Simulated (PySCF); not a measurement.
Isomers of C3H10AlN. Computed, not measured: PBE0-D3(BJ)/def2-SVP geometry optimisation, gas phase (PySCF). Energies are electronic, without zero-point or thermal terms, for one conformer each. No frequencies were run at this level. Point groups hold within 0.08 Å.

Task: Rank from lowest to highest electronic energy at this level (kJ/mol).
A. `[CH3:1]/[CH:2]=[CH:3]\[AlH2-:4][NH3+:5]` with C2–C3–Al4–N5 179°
B. `[CH2:1]=[CH:2][CH2:3][AlH2-:4][NH3+:5]` with C1–C2–C3–Al4 -96°, C2–C3–Al4–N5 46°

Result: B (0.0), A (22.5).

```tsv
SMILES	E (Eh)	E rel (kJ/mol)	dipole (D)	point group	A, B, C (MHz)
C=C[CH2][AlH2-][NH3+]	-416.99962	0.0	4.17	C1	5167, 2646, 1949
C/C=[CH]\[AlH2-][NH3+]	-416.99106	22.5	5.20	–	9167, 1695, 1487
```

Task: How do the relative energies change in single points at B3LYP/pcSseg-1 (no added dispersion term) on the same geometries?

Result: 
| SMILES | PBE0-D3(BJ)/def2-SVP (kJ/mol) | B3LYP/pcSseg-1 (kJ/mol) | shift |
| --- | --- | --- | --- |
| C=C[CH2][AlH2-][NH3+] | 0.0 | 0.0 | 0.0 |
| C/C=[CH]\[AlH2-][NH3+] | 22.5 | 13.7 | -8.8 |

Each column counts from its own lowest isomer. The order is unchanged; the largest shift is 8.8 kJ/mol.

Wall time of the runs with 15 atoms in the input: B3LYP/pcSseg-1 NMR shielding (2 runs), 10 to 12 s each; PBE0-D3(BJ)/def2-SVP geometry optimisation (2 runs), 38 to 76 s each. They ran on one thread of Arm Neoverse V1 or Arm Neoverse V2. The times give a sense of scale, and aren't a controlled comparison. The hosts were shared, so the times are rough.
